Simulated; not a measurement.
Predict a relaxed structure of Mo(SeMe2)(CO)5 (C7H6MoO5Se), charge 0, singlet, at r2SCAN-D4/def2-SVP.


```tsv
atom	x (Å)	y (Å)	z (Å)
Mo1	-0.3248	1.1902	0.3864
Se2	0.3046	-1.3861	0.7220
C3	1.9385	-1.6432	-0.3173
C4	-0.8770	-2.3559	-0.4942
H5	1.8036	-1.2420	-1.3309
H6	2.1840	-2.7137	-0.3470
H7	2.7358	-1.0919	0.1982
H8	-0.8298	-1.9092	-1.4966
H9	-0.5807	-3.4136	-0.5201
H10	-1.8948	-2.2635	-0.0930
C11	-0.7913	3.1074	0.1559
O12	-1.0605	4.2233	0.0187
C13	-0.4997	1.3973	2.4171
O14	-0.6062	1.5393	3.5549
C15	-0.1469	0.9525	-1.6295
O16	-0.0434	0.8016	-2.7695
C17	-2.3045	0.6978	0.2711
O18	-3.4243	0.4311	0.2005
C19	1.6521	1.6922	0.5059
O20	2.7655	1.9864	0.5673
```
Point group Cs (tolerance 0.1 Å). The metal has 6 neighbours: Se 2.67 Å, C 1.99 Å, C 2.05 Å, C 2.04 Å, C 2.04 Å, C 2.04 Å. This is one stationary point.

In the def2 sets Mo takes a core potential; there is no spin–orbit coupling.

The r2SCAN-D4/def2-SVP relaxation behind this (20 atoms in its input) needed 23 s of wall time on one NVIDIA H100 GPU, with 2 threads of AMD EPYC 7R13. The host and GPU were shared, and the program was a development build.
